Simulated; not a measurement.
Results of a calculation; reference values are marked as such.
All-electron atom: neutral titanium in [Ar] 3d4 (not the ground configuration).

Code: a radial shooting solver on a logarithmic mesh with Libxc functionals. Model: Dirac Kohn-Sham, PBE, spin-unpolarised, spherical densities, finite nucleus; open shells fill j = l - 1/2 first; Fermi nuclear charge, rms radius 3.5921 fm.

Energy parts (hartree):
| part | energy |
|---|---|
| total | -853.45230 |
| kinetic | 861.74820 |
| electron-nucleus | -2033.76679 |
| Hartree | 360.70242 |
| exchange-correlation | -42.13614 |

Orbitals (lengths in bohr, moments of r in powers of bohr):
| orbital | occ. | eigenvalue (hartree) | <r> | small-component weight |
|---|---|---|---|---|
| 1s1/2 | 2 | -178.7300 | 0.06958 | 6.21e-03 |
| 2s1/2 | 2 | -19.52572 | 0.3247 | 1.08e-03 |
| 2p1/2 | 2 | -16.26499 | 0.2880 | 1.06e-03 |
| 2p3/2 | 4 | -16.05264 | 0.2907 | 1.05e-03 |
| 3s1/2 | 2 | -2.12233 | 1.017 | 2.17e-04 |
| 3p1/2 | 2 | -1.27340 | 1.100 | 1.84e-04 |
| 3p3/2 | 4 | -1.25002 | 1.109 | 1.82e-04 |
| 3d3/2 | 4 | -0.03762 | 2.401 | 6.89e-05 |

The highest occupied level is 3d3/2 at -1.024 eV. Summed over all electrons, <r^2> = 48.84 bohr^2, which gives a Langevin (diamagnetic) susceptibility term of -38.7 x 10^-6 cm^3/mol.

Empty levels of this run are not shown, since the potential may be unsettled where no density lies.

Cost: the run behind this took 0.31 s of wall time on one thread (processor not recorded).
